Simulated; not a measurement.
Reaction (ligand exchange at the Hf–Te bond): `C=CC[Te][Hf]([Cl])([Cl])[Cl]` + CH₃OH → `C[O][Hf]([Cl])([Cl])[Cl]` + `C=CC[TeH]`

Program: an electronic-structure code. Geometries: PBE0-D4/def2-TZVP. ΔE: electronic, gas phase. CCSD(T)/CBS adds triple-zeta CCSD(T) − MP2 to the extrapolated MP2 energy (def2 sets, frozen cores). This one scheme is used for every species. Functionals use def2-TZVPP. def2 core potentials past Kr. For Hf, Te outer-core shells are correlated without core-valence functions, which leaves a few kJ/mol of doubt a bond. One conformer a species, not always the lowest.

| level | ΔE (kJ/mol) | difference from CCSD(T)/CBS |
| --- | --- | --- |
| LDA (SPW92) | -24.3 | 4.3 |
| revPBE-D4 | -34.0 | -5.4 |
| BLYP-D4 | -53.4 | -24.8 |
| B97M-V | -50.9 | -22.3 |
| r2SCANh-D4 | -36.4 | -7.8 |
| ωB97M-V | -38.7 | -10.1 |
| PBE-QIDH | -24.2 | 4.4 |
| MP2/def2-TZVPP | -11.3 | 17.3 |
| SCS-MP2/def2-QZVPP | -30.5 | -1.9 |
| HF/CBS(def2) | -83.9 | -55.3 |
| CCSD(T)/CBS | -28.6 | 0 |

Largest T1 diagnostic among the species: 0.014.

At CCSD(T), def2-SVP lies −28.9 kJ/mol from the extrapolated value and def2-TZVPP −3.1 kJ/mol. From PBE to PBE0 (25 % exact exchange), in def2-TZVPP and without D4, ΔE moves by +5.6 kJ/mol.

CCSD(T)/CBS has its own doubt, a few kJ/mol and more with outer-core shells, so smaller differences from it don't rank the levels.

Wall-clock times of runs on species here: PBE0-D4/def2-TZVP vibrational analysis (3 runs), 29 s to 4.4 min each. They ran on 2 to 4 threads of AMD EPYC 7R13 (where recorded), plus one NVIDIA H100 GPU for one of the runs. Some shared hosts and GPUs; development build.
